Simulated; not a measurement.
CH2InNO (`O=C=[N][InH2]`). The species carries charge 0 and has multiplicity 1. In: def2 effective core potential.

```xyz
6

O    -2.0790   -1.9601   -0.2308
C    -1.0672   -1.3722   -0.1912
N     0.0002   -0.8238   -0.1638
In    0.8635    1.0072    0.1343
H     2.5551    0.9147   -0.0133
H    -0.2727    2.2341    0.4649
```

(1) What are the harmonic wavenumbers in cm⁻¹ at PBE0-D4/def2-TZVP (finite differences of forces, unscaled)? (Estimate.)

(2) Is this a minimum?

(3) Give the ideal-gas thermochemistry at 298.15 K and 1 bar (rigid rotor, harmonic oscillator; point group Cs, symmetry number 1).

(4) And at 400, 500, 600, 800 and 1000 K?

(5) Rotational constants (cm⁻¹)?

Results:

(1) The program gave: 67, 77, 398, 429, 551, 580, 656, 668, 1422, 1877, 1901, 2336.

(2) Yes, all 12 modes are real.

(3) Zero-point energy 65.6 kJ/mol; H(298) − E = 82.8 kJ/mol; entropy 328.2 J/(mol·K), of which translation 172.1, rotation 106.9, vibration 49.3; G(298) − E = -15.0 kJ/mol. Modes under 100 cm⁻¹ are hindered rotations or soft bends, so the harmonic entropy is rough.

(4) 
```json
{"T (K)": "400", "H − E (kJ/mol)": "91.4", "S (J/mol/K)": "352.9", "G − E (kJ/mol)": "-49.7"}
{"T (K)": "500", "H − E (kJ/mol)": "100.6", "S (J/mol/K)": "373.4", "G − E (kJ/mol)": "-86.1"}
{"T (K)": "600", "H − E (kJ/mol)": "110.5", "S (J/mol/K)": "391.3", "G − E (kJ/mol)": "-124.3"}
{"T (K)": "800", "H − E (kJ/mol)": "131.6", "S (J/mol/K)": "421.7", "G − E (kJ/mol)": "-205.7"}
{"T (K)": "1000", "H − E (kJ/mol)": "154.2", "S (J/mol/K)": "446.9", "G − E (kJ/mol)": "-292.7"}
```

(5) 1.63, 0.04918, 0.04774.

Wall-clock times of runs on this molecule (6 atoms): PBE0-D4/def2-TZVP relaxation, 21 s; PBE0-D4/def2-TZVP vibrational analysis, 26 s. They ran on 4 threads of Intel Xeon 6975P-C. The hosts were shared, and the program was a development build.
